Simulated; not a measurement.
Reactions of ClH$_{5}$SSi$_{2}$ (`[SiH3]S[SiH2]Cl`).

Isolated molecules relaxed with PBE0-D4/def2-TZVP; ΔE leaves out vibrations. CCSD(T)/CBS is the MP2 limit (def2-TZVPP, def2-QZVPP) plus CCSD(T) − MP2 in def2-TZVPP, frozen cores. For Ge outer-core shells are correlated without core-valence functions, which leaves a few kJ/mol of doubt a bond. Scalar relativity is left out up to krypton. Each species was taken in one conformer, which may not be the lowest.

Task: Order these by ΔE at CCSD(T)/CBS, lowest first. (Estimate.)
A. `[SiH3]S[SiH2]Cl` + `S[SiH](Cl)Cl` → `Cl[SiH2]S[SiH](Cl)Cl` + `[SiH3]S`
B. `[SiH3]S[SiH2]Cl` + `BNCC` → `BN(CC)[SiH2]Cl` + `[SiH3]S`
C. `[SiH3]S[SiH2]Cl` + `[OH][GeH]([F])[SiH2]Cl` → `Cl[SiH2]S[SiH2]Cl` + `[OH][GeH]([F])[SiH3]`
D. `[SiH3]S[SiH2]Cl` + `N[SiH2][SiH2]F` → `N[SiH2][SiH](F)[SiH3]` + `S[SiH2]Cl`

Result: C (-11.0 kJ/mol), A (+4.0 kJ/mol), B (+20.0 kJ/mol), D (+65.2 kJ/mol).

Largest T1 diagnostic: 0.013, for `N[SiH2][SiH](F)[SiH3]`.

Wall times of runs on species here: PBE0-D4/def2-TZVP vibrational analysis (6 runs), 28 s to 2.9 min each. They ran on 2 to 4 threads of Arm Neoverse V1 (where recorded). Some shared hosts; development build.
